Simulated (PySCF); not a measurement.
## Circular dichroism: `InChI=1S/C5H10O2S/c1-4-3-5(7-2)8(4)6/h4-5H,3H2,1-2H3/t4-,5+,8-/m1/s1`

Cartesian coordinates in Å; atom numbers follow the order of the lines, from 1:
```xyz
18

C     2.9465    0.0259   -0.1288
O     1.8903   -0.7555    0.3818
C     0.6720   -0.1075    0.3502
C    -0.5116   -0.9780    0.7513
C    -1.4773   -0.5094   -0.3367
C    -2.4439    0.5717    0.0819
S    -0.0701    0.2019   -1.3714
O    -0.2564    1.6457   -1.5278
H     2.7511    0.3078   -1.1699
H     3.8428   -0.5873   -0.0741
H     3.0833    0.9373    0.4635
H     0.7012    0.8722    0.8467
H    -0.8654   -0.8190    1.7703
H    -0.2367   -2.0256    0.6342
H    -1.9811   -1.3124   -0.8728
H    -3.0177    0.9156   -0.7754
H    -1.9046    1.4251    0.4864
H    -3.1313    0.1980    0.8391
```

Theory: TDDFT CAM-B3LYP/def2-SVPD circular dichroism and optical rotation, one conformer, gas phase (PySCF 2.14.0). Geometry: GFN2-xTB.

The molecule is flexible and this is one conformer; a measurement averages over conformers.

(1) Assign R or S to each stereocentre.

(2) Which excitations and rotatory strengths does the calculation give?

## Answers

(1) C3 S, C5 R, S7 R.

(2) Rotatory strengths R in 10⁻⁴⁰ esu² cm², velocity form and length form (origin at the centre of mass); f in length form.
| state | E (eV) | λ (nm) | f | R (velocity) | R (length) | main |
| --- | --- | --- | --- | --- | --- | --- |
| 1 | 5.15 | 241 | 0.034 | -1.0 | -4.0 | HOMO→LUMO 0.84 |
| 2 | 5.66 | 219 | 0.010 | +30.1 | +32.6 | HOMO→LUMO+2 0.61, HOMO→LUMO+4 0.18 |
| 3 | 6.10 | 203 | 0.010 | -0.4 | -0.6 | HOMO−1→LUMO 0.72, HOMO−1→LUMO+2 0.12 |
| 4 | 6.41 | 193 | 0.039 | +26.9 | +27.4 | HOMO→LUMO+1 0.71 |
| 5 | 6.68 | 186 | 0.028 | -41.3 | -43.4 | HOMO−1→LUMO+2 0.44, HOMO−1→LUMO+4 0.14 |
| 6 | 6.74 | 184 | 0.027 | -15.5 | -14.5 | HOMO→LUMO+3 0.47, HOMO→LUMO+4 0.26 |
| 7 | 7.04 | 176 | 0.016 | -5.1 | -5.1 | HOMO→LUMO+3 0.33, HOMO→LUMO+4 0.23 |
| 8 | 7.22 | 172 | 0.010 | -9.3 | -10.2 | HOMO−1→LUMO+1 0.72, HOMO→LUMO+5 0.08 |

Among the states computed, the strongest CD band (largest |R|) is state 5. The largest dissymmetry factor in size, g = 4R/(D+G), with D and G the electric and magnetic dipole strengths, is +0.024 for state 2 (velocity form, f = 0.011), among bands with |R| over 0.5. The mirror image has the same energies and oscillator strengths and all R with the opposite sign.

Cost: the PySCF run behind this (18 atoms in its input) took 2.1 min (wall time) on one thread of Intel Xeon Platinum 8259CL, with a peak memory of 1.2 GiB. The host was shared with other jobs.
